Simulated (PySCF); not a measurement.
Acid–base and redox partners of c1ccncc1. All species are isolated molecules in the gas phase. One relaxed conformer stands for each flexible species; it need not be the lowest. Strings in code marks are SMILES.

Calculation: PBE0-D4/def2-TZVP in PySCF. Delta-SCF ions had no search for a lower state. Excitations are Tamm–Dancoff values on a coarser integration grid. The basis has no diffuse functions, so Rydberg states are missing or too high.

```
species                                                          vertical electron affinity (Delta-SCF) (eV)  S1–T1 gap (TDA) (eV)  HOMO–LUMO gap (eV)  S1 oscillator strength
---------------------------------------------------------------  -------------------------------------------  --------------------  ------------------  ----------------------
proton added at C1 (`C1=CN=C[CH+]C1` (not the most basic site))                                         7.53                  0.79                3.81                   0.002
proton added at C2 (`C1=C[CH+]CC=N1` (not the most basic site))                                         7.08                     ?                4.25                   0.000
proton added at C3 (`C1C=CC[N+]C=1` (not the most basic site))                                          7.32                     ?                4.03                   0.002
proton added at N4 (`c1cccc[nH+]1`)                                                                        ?                     ?                6.45                   0.108
```

Task: What belongs in the gaps?

Result: 
- proton added at C2 (`C1=C[CH+]CC=N1` (not the most basic site)), S1–T1 gap (TDA) (eV): 0.16
- proton added at C3 (`C1C=CC[N+]C=1` (not the most basic site)), S1–T1 gap (TDA) (eV): 0.62
- proton added at N4 (`c1cccc[nH+]1`), vertical electron affinity (Delta-SCF) (eV): 5.02
- proton added at N4 (`c1cccc[nH+]1`), S1–T1 gap (TDA) (eV): 1.74
